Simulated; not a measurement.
A set of 12 reactions (ligand exchange), with CCSD(T)/CBS values in kJ/mol:

| reaction | ΔE |
| --- | --- |
| `C/[C]([AlH2])=C\[SiH3]` + `[CH3][Al]([OH])[SiH3]` → `[CH3][Al]([SiH3])[O][SiH3]` + `C=[C](C)[AlH2]` | -114.0 |
| `C[NH][AlH2]` + `CC(O)O` → `CC(O)[O][AlH2]` + CH₃NH₂ | -36.0 |
| `CO[SiH2][SiH2]Cl` + NH₃ → `CO[SiH2]N` + `[SiH3]Cl` | -72.3 |
| `B/C=[N]\[AlH][SiH3]` + `OCF` → `BOCF` + `C=[N][AlH][SiH3]` | -99.2 |
| `[SiH3]OC1=CS1` + `[OH][SnH3]` → `[SiH3][O][SnH3]` + `OC1=CS1` | -13.2 |
| `Cl[SiH2][O][SnH3]` + `CC(N)=O` → `CC(=O)N[SiH2]Cl` + `[OH][SnH3]` | 67.0 |
| `[F][Ge]([F])([F])[Br]` + CH₃OH → `C[O][Ge]([F])([F])[F]` + HBr | 27.4 |
| `B[Si@@H]1C[C@H]1F` + `CB(N)N` → `BNB(C)N` + `FC1C[SiH2]1` | -131.9 |
| `[SiH3]C[CH2][GaH2]` + `[SiH3]N[SiH3]` → `[SiH3][N]([SiH3])[GaH2]` + `CC[SiH3]` | -80.1 |
| `B/C=[N]\[AlH][SiH3]` + `[NH2][AlH][OH]` → `B[O][AlH][NH2]` + `C=[N][AlH][SiH3]` | -106.1 |
| `C=C=C(N)[SiH3]` + `C=NCO` → `C=NCO[SiH3]` + `C=C=CN` | -83.1 |
| `B[Si@@H]1C[C@H]1F` + `NCS` → `BSCN` + `FC1C[SiH2]1` | -106.1 |

Gas-phase electronic energies from the program, PBE0-D4/def2-TZVP geometries. CBS: MP2 limit from def2 TZ/QZ plus the TZ coupled-cluster correction, frozen cores. This one scheme is used for every species. Double bonds are as drawn, so ΔE can hold a change between cis and trans. Functionals use def2-TZVPP. B3LYP here is the variant with VWN-RPA as its local correlation; programs differ in this. def2 core potentials past Kr. For Br, Ga, Ge, Sn outer-core shells are correlated without core-valence functions, which leaves a few kJ/mol of doubt a bond. Scalar relativity is left out up to krypton. Each species was taken in one conformer, which may not be the lowest. Close contacts that the SMILES don't draw, and that count in the energies: N···B 1.76 Å in `B/C=[N]\[AlH][SiH3]`.

(1) Give the mean, mean absolute and largest difference (level minus CCSD(T)/CBS, kJ/mol) for: PBE-D4, PBE0-D4, B3LYP-D4, B2PLYP, PBE, r2SCAN, PBE0, HF/def2-TZVPP, CCSD/def2-TZVPP, HF/def2-QZVPP, SCS-MP2/def2-QZVPP, HF/CBS(def2), MP2/CBS(def2), CCSD/CBS(def2). (Estimate.)

The largest T1 diagnostic in the set is 0.017, for `B[Si@@H]1C[C@H]1F` (customary mark 0.02).

CCSD(T)/CBS is a level of theory with its own doubt, and the functionals carry their triple-zeta basis error, so these figures describe this set and don't rank the functionals.

Results:

(1) Computed: 
```csv
level,mean,mean absolute,largest
PBE-D4,10.8,11.9,18.9
PBE0-D4,6.5,6.9,11.9
B3LYP-D4,-2.5,5.5,-22.1
B2PLYP,-4.1,4.8,-17.8
PBE,9.8,10.9,19.4
r2SCAN,3.5,3.7,12.1
PBE0,5.6,6.2,10.8
HF/def2-TZVPP,-20.1,23.0,-73.8
CCSD/def2-TZVPP,-4.3,4.6,-13.5
HF/def2-QZVPP,-20.7,23.8,-74.0
SCS-MP2/def2-QZVPP,-4.5,5.0,-9.1
HF/CBS(def2),-20.8,23.9,-74.0
MP2/CBS(def2),0.4,3.9,9.8
CCSD/CBS(def2),-2.9,3.4,-10.8
```

Wall-clock times of runs on species here (2 to 14 atoms): PBE-D4/def2-TZVPP single point (43 runs), 0.55 to 17 s each on 2 to 4 threads, plus one NVIDIA H100 GPU for one of the runs; B3LYP-D4/def2-TZVPP single point (43 runs), 0.55 to 26 s each on 2 to 4 threads, plus one NVIDIA H100 GPU for one of the runs; PBE0-D4/def2-TZVP relaxation (43 runs), 2.4 s to 3.9 min each on 2 to 4 threads, plus one NVIDIA H100 GPU for 3 of the runs; PBE0-D4/def2-TZVP vibrational analysis (34 runs), 3.5 s to 3.8 min each on 2 to 4 threads. They ran on various AMD EPYC, Arm Neoverse and Intel Xeon processors (where recorded). Some hosts and some GPUs were shared, and the program was a development build.
